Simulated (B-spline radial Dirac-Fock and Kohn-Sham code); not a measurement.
Level of theory: relaxed Dirac-Fock hole states (ΔSCF) with Breit and QED corrections and a finite nucleus; an atomic code on a B-spline grid. Correlation and solid-state effects are left out.

Question: An atom or ion in its tabulated ground configuration has these computed binding energies (the last is its least bound level). Which is it?

```
level  binding energy (eV)
   L1              32081.5
   L2              31077.9
   N1               3321.1
   N5               2200.7
   N6               1761.2
   N7               1737.5
 O4,5               1097.2
```

Answer: Rf³⁴⁺: Z = 104 with 70 electrons, [Xe] 4f14 5d2.

Question: An atom or ion in its tabulated ground configuration has these computed binding energies (the last is its least bound level). Which is it?

| level | binding energy (eV) |
| --- | --- |
| K | 26872.7 |
| L2 | 4859.6 |
| L3 | 4684.0 |
| M1 | 1825.8 |
| M2 | 1715.0 |
| M3 | 1675.6 |
| M4,5 | 1529.8 |

Answer: Ag²⁸⁺: Z = 47 with 19 electrons, [Ar] 3d1. The hydrogen-like estimate √(E/Ry) = 44.4 for the K level lies 2.6 below Z (screening lowers it, relativity raises it); the outermost level, at 1529.8 eV, fixes the charge.
